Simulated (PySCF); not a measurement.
All values below come from B3LYP-D3(BJ)/def2-SVPD // PBE0-D3(BJ)/def2-SVP (PySCF). Isolated molecules, 0 K electronic values unless said otherwise. B3LYP has the VWN-RPA correlation part, as in Gaussian. 

Reference species: NB11H12 (neutral, multiplicity 1).

```
Property          Value
-------------  --------
dipole moment    4.45 D
HOMO–LUMO gap   7.79 eV
LUMO           -1.08 eV
```

After one change: the dipole moment falls by 4.45 D; the HOMO–LUMO gap drops by 0.22 eV; the LUMO rises by 0.17 eV.

What was changed between the two runs? The new species is one of these.
A) para-Si2B10H12
B) SeB11H11
C) SB11H11
D) ortho-P2B10H10

A, para-Si2B10H12
